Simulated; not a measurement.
Xe8+, 46 electrons, occupied as [Ar] 3d10 4s2 4p(1/2: 2, 3/2: 3) 4d10 5s1 (not the ground configuration). Calculated with a radial shooting solver on a logarithmic mesh with Libxc functionals: Dirac Kohn-Sham, PBE, spin-unpolarised, spherical densities, finite nucleus; Fermi nuclear charge, rms radius 4.7859 fm.

Normalised radial functions P(r) = r R(r) (large component), r in bohr:

r           4s1/2    4p3/2    5s1/2
0.001831   0.1142   0.0030   0.0545
0.002403   0.1418   0.0050   0.0676
0.003154   0.1740   0.0084   0.0830
0.00414    0.2104   0.0139   0.1004
0.005434   0.2492   0.0229   0.1189
0.007132   0.2868   0.0372   0.1368
0.009287   0.3162   0.0589   0.1508
0.01219    0.3294   0.0927   0.1571
0.016      0.3117   0.1422   0.1485
0.021      0.2469   0.2107   0.1174
0.02757    0.1209   0.2981   0.0572
0.03618   -0.0674   0.3955  -0.0329
0.0475    -0.2914   0.4785  -0.1397
0.06234   -0.4815   0.5020  -0.2297
0.08183   -0.5280   0.4058  -0.2499
0.1074    -0.3266   0.1447  -0.1503
0.141      0.1234  -0.2541   0.0675
0.1851     0.6217  -0.6359   0.3014
0.2429     0.7996  -0.7414   0.3656
0.3188     0.3791  -0.3711   0.1277
0.4185    -0.4934   0.3838  -0.3024
0.5493    -1.2446   1.0997  -0.5583
0.7153    -1.3750   1.3311  -0.3305
0.9388    -0.9455   1.0319   0.3074
1.232     -0.4148   0.5311   0.8702
1.617     -0.1105   0.1747   0.9425
2.123     -0.0160   0.0334   0.5892
2.787     -0.0011   0.0032   0.2106
3.658     0.0000   0.0001   0.0383
4.801     0.0000   0.0000   0.0030

4s1/2: eigenvalue -316.38 eV, 3 radial nodes at r = 0.0331, 0.132, 0.362 bohr, <r> = 0.709 bohr, 90 % of the charge inside 1.02 bohr. 4p3/2: eigenvalue -255.63 eV, 2 radial nodes at r = 0.119, 0.368 bohr, <r> = 0.760 bohr, 90 % of the charge inside 1.11 bohr. 5s1/2: eigenvalue -117.00 eV, 4 radial nodes at r = 0.0331, 0.131, 0.347, 0.832 bohr, <r> = 1.54 bohr, 90 % of the charge inside 2.17 bohr.

Timing: the calculation behind this took 0.13 s of wall time on one thread (processor not recorded).
